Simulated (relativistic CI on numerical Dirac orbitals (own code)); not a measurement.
**Inner-shell lines of Mt⁹⁰⁺**

Method of calculation: Dirac-Coulomb-Breit CI, separate exchange-only KLI orbitals for each configuration, model QED, valence Slater integrals scaled by 0.85 (own radial code, finite nucleus).

Configurations in the expansion (outside the closed core 1s2 2s2 3s2 3p6): 2p6 3d, 2p5 3d2, 2p5 3d 4s, 2p5 3d 4d. Levels of other configurations are missing.

The table holds the strongest lines. The upper levels have an inner-shell vacancy. Auger decay, open to those above the ionisation limit, is not computed, and radiative decays to configurations outside the model are missing too. Absolute energies can be off by a few tenths of a per cent, and at this charge the scaling can make term splittings too narrow, so close lines can change order. LS names give the leading component, which can be well under half, for lower levels too. Brackets number the levels in order of energy.

```csv
λ (Å),Upper,Lower,A (s⁻¹),gA (s⁻¹)
0.601879,2p5 3d2 2F°_7/2 [26],2p6 3d 2D_5/2 [2],1.97e+15,1.58e+16
0.601053,2p5 3d2 2F°_7/2 [28],2p6 3d 2D_5/2 [2],4.40e+15,3.52e+16
0.601,2p5 3d2 2D°_3/2 [20],2p6 3d 2D_3/2 [1],1.13e+16,4.53e+16
0.600749,2p5 3d2 2F°_5/2 [21],2p6 3d 2D_3/2 [1],1.21e+16,7.28e+16
0.600747,2p5 3d2 2P°_1/2 [22],2p6 3d 2D_3/2 [1],1.28e+16,2.56e+16
0.600455,2p5 3d2 2D°_5/2 [30],2p6 3d 2D_5/2 [2],1.50e+16,9.00e+16
0.600306,2p5 3d2 2P°_3/2 [31],2p6 3d 2D_5/2 [2],8.97e+15,3.59e+16
0.465088,2p5 3d 4d 2F°_5/2 [73],2p6 3d 2D_3/2 [1],3.29e+15,1.98e+16
0.465024,2p5 3d 4d 2P°_3/2 [100],2p6 3d 2D_5/2 [2],3.65e+15,1.46e+16
0.464973,2p5 3d 4d 2D°_5/2 [102],2p6 3d 2D_5/2 [2],2.07e+15,1.24e+16
0.46475,2p5 3d 4d 2F°_7/2 [104],2p6 3d 2D_5/2 [2],1.96e+15,1.57e+16
0.421545,2p5 3d2 4G°_5/2 [109],2p6 3d 2D_3/2 [1],2.23e+15,1.34e+16
0.421187,2p5 3d2 2D°_3/2 [110],2p6 3d 2D_3/2 [1],1.34e+16,5.35e+16
0.421055,2p5 3d2 2D°_5/2 [117],2p6 3d 2D_5/2 [2],7.65e+15,4.59e+16
0.420937,2p5 3d2 2F°_7/2 [118],2p6 3d 2D_5/2 [2],8.57e+15,6.86e+16
0.42086,2p5 3d2 2P°_1/2 [111],2p6 3d 2D_3/2 [1],6.68e+15,1.34e+16
0.420858,2p5 3d2 2P°_3/2 [119],2p6 3d 2D_5/2 [2],8.50e+15,3.40e+16
0.3467,2p5 3d 4d 4G°_5/2 [136],2p6 3d 2D_3/2 [1],2.57e+15,1.54e+16
0.346513,2p5 3d 4d 2D°_5/2 [152],2p6 3d 2D_5/2 [2],2.96e+15,1.78e+16
0.346481,2p5 3d 4d 2F°_7/2 [154],2p6 3d 2D_5/2 [2],3.28e+15,2.62e+16
```

The calculation behind this took 0.61 s (wall time) on one thread (processor not recorded).
